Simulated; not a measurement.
Q: Species: Db IV. Configuration: [Rn] 5f14 6d2. Calculated with a radial shooting solver on a logarithmic mesh with Libxc functionals: Dirac Kohn-Sham, OLYP, spin-unpolarised, spherical densities, finite nucleus; open shells are shared between the two j in proportion to 2j + 1; Fermi nuclear charge, rms radius 5.96 fm (estimated from 0.836 A^(1/3) + 0.57 fm). Some entries of the table are withheld. Estimate them.

orbital,occ.,eigenvalue (eV),<r> (bohr)
1s1/2,2,-161087.0,0.01106
2s1/2,2,-31772.12,0.04547
2p1/2,2,-30851.87,0.03592
2p3/2,4,-23282.72,0.04809
3s1/2,2,-8369.756,0.1195
3p1/2,2,-7931.610,0.1111
3p3/2,4,-6128.289,0.1328
3d3/2,4,-5441.935,0.1136
3d5/2,6,-5109.658,0.1197
4s1/2,2,-2314.438,0.2569
4p1/2,2,-2105.731,0.2530
4p3/2,4,-1605.203,0.2936
4d3/2,4,-1278.054,0.2860
4d5/2,6,-1191.984,0.2972
4f5/2,6,-760.7136,0.2779
4f7/2,8,-736.1048,0.2832
5s1/2,2,-575.1942,0.5159
5p1/2,2,(1),(2)
5p3/2,4,(3),(4)
5d3/2,4,-219.7309,0.6592
5d5/2,6,-199.9611,0.6866
6s1/2,2,-110.6122,(5)
6p1/2,2,-82.0611,(6)
6p3/2,4,-58.8594,(7)
5f5/2,6,-52.4835,0.8823
5f7/2,8,-49.1148,0.9075
6d3/2,0.8,-28.1263,2.003
6d5/2,1.2,-26.4349,2.117

A: 
(1) 5p1/2 eigenvalue (eV): -485.7871
(2) 5p1/2 <r> (bohr): 0.5280
(3) 5p3/2 eigenvalue (eV): -350.2177
(4) 5p3/2 <r> (bohr): 0.6116
(5) 6s1/2 <r> (bohr): 1.110
(6) 6p1/2 <r> (bohr): 1.212
(7) 6p3/2 <r> (bohr): 1.460

Run time: the run behind this needed 0.23 s of wall time on one thread (processor not recorded).
